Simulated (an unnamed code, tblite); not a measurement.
Removing and adding an electron: trans-PtH2(PMe2H)2 (C₄H₁₆P₂Pt). Charge 0, multiplicity 1. Geometry: PBE0-D4/def2-SVP. The unnamed code, gas phase; energy differences of separate SCF runs; the oxidised species was run as a doublet alone; the reduced species was run as a doublet alone.

Cartesian coordinates in Å:
```
Pt 0.013 -0.035 0.000
H -0.700 -0.132 -1.490
P 1.871 0.634 -1.111
C 2.535 -0.576 -2.311
C 1.676 2.165 -2.092
H 3.044 0.942 -0.370
H 2.790 -1.505 -1.784
H 3.426 -0.189 -2.828
H 1.745 -0.801 -3.042
H 0.865 2.006 -2.816
H 1.384 2.987 -1.424
H 2.605 2.432 -2.618
H 0.728 0.061 1.490
P -1.852 -0.685 1.109
C -1.654 -2.135 2.206
C -2.575 0.594 2.198
H -2.997 -1.075 0.362
H -1.320 -2.996 1.610
H -2.593 -2.386 2.722
H -0.870 -1.902 2.941
H -1.811 0.894 2.930
H -2.838 1.475 1.595
H -3.471 0.225 2.721
```

In the def2 sets Pt takes a core potential; there is no spin–orbit coupling. The xTB rows come from tblite. HOMO above LUMO, or a gap near zero within one spin, warns that the state may not be the lowest or that an electron is smeared out.

```
               level  −HOMO (eV)  vertical IE (eV)  −LUMO (eV)  vertical EA (eV)  HOMO–LUMO gap (eV)  IE − EA (eV)                                     remarks
            GFN1-xTB       10.02             12.83        6.28              4.02                3.73          8.81                                           –
            GFN2-xTB        8.65             11.72        5.36              3.50                3.29          8.22                                           –
    PBE-D4/def2-TZVP        4.83              7.73        1.05                 –                3.78             –  gap within one spin near zero (+1 doublet)
   PBE-D4/def2-TZVPD        4.86                 –        1.18             -0.31                3.68             –                HOMO above zero (-1 doublet)
 r2SCAN-D4/def2-TZVP        5.05              7.79        0.85                 –                4.20             –                                           –
r2SCAN-D4/def2-TZVPD        5.06                 –        0.93             -0.49                4.13             –                HOMO above zero (-1 doublet)
   PBE0-D4/def2-TZVP        6.07              7.84        0.31                 –                5.76             –                                           –
  PBE0-D4/def2-TZVPD        6.08                 –        0.50             -0.47                5.59             –                HOMO above zero (-1 doublet)
```

   A HOMO above zero means that the electron is unbound at that level or that self-interaction error raises the level; the energy of removing that electron tells which. Raw xTB energy differences between charge states are shifted by several eV; the methods need an empirical correction for them. A negative affinity means that the extra electron isn't bound; its size then hangs on the basis.

Wall-clock times with 23 atoms in the input: PBE-D4/def2-TZVP single point in the unnamed code (2 runs), 9 to 21 s each on 4 threads; r2SCAN-D4/def2-TZVP single point in the unnamed code (2 runs), 19 to 55 s each on 4 threads; PBE-D4/def2-TZVPD single point in the unnamed code (2 runs), 17 to 77 s each on 4 threads; PBE0-D4/def2-TZVP single point in the unnamed code (2 runs), 27 s to 2 min each on 4 threads; r2SCAN-D4/def2-TZVPD single point in the unnamed code (2 runs), 30 s to 2.7 min each on 4 threads; PBE0-D4/def2-TZVPD single point in the unnamed code (2 runs), 28 s to 3 min each on 4 threads. They ran on Arm Neoverse N1. Each time covers all that its run computed. The hosts were shared with other jobs. The unnamed code was a development build.
